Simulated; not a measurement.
The same molecule with X = F, Cl, Br. PBE0-D4/def2-TZVP geometries, multiplicity 1.

Scalar relativity is left out up to krypton.

| X | molecule | mean X–C bond length / Å | LUMO energy (B3LYP/def2-TZVPP) / eV | HOMO–LUMO gap (PBE/def2-TZVPP) / eV | HOMO–LUMO gap (PBE0/def2-TZVPP) / eV |
| --- | --- | --- | --- | --- | --- |
| Cl | `CC(C)=CCl` | 1.726 | 0.01 | 4.96 | 7.09 |
| Br | `CC(C)=CBr` | 1.885 | -0.07 | 4.88 | 6.97 |

**Question.** Give the row for X = F, `CC(C)=CF`. (An estimate is asked.)

**Answer.** The program gave:
```csv
X,molecule,mean X–C bond length / Å,LUMO energy (B3LYP/def2-TZVPP) / eV,HOMO–LUMO gap (PBE/def2-TZVPP) / eV,HOMO–LUMO gap (PBE0/def2-TZVPP) / eV
F,`CC(C)=CF`,1.344,0.46,5.38,7.61
```

From F to Br the mean X–C bond length rises at each step, by 0.541 Å in all; the LUMO energy (B3LYP/def2-TZVPP) falls at each step, by 0.53 eV in all; the HOMO–LUMO gap (PBE/def2-TZVPP) falls at each step, by 0.50 eV in all; the HOMO–LUMO gap (PBE0/def2-TZVPP) falls at each step, by 0.64 eV in all. Bonds lengthen as the atom grows down the group.

B3LYP here is the variant with VWN-RPA as its local correlation; programs differ in this.

Spin–orbit coupling is left out; it splits and shifts lone-pair levels of the heavy atoms by tenths of an eV.

Positive LUMOs are unbound, so they and the gaps depend on the basis.

Wall times of runs on species here (12 atoms): PBE0-D4/def2-TZVPP single point (3 runs), 1.8 to 7.5 s each; PBE0-D4/def2-TZVP relaxation (3 runs), 13 to 56 s each; PBE0-D4/def2-TZVP vibrational analysis, 7.5 min. They ran on 4 threads of various Arm Neoverse and Intel Xeon processors. The hosts were shared, so the times are rough. The program was a development build.
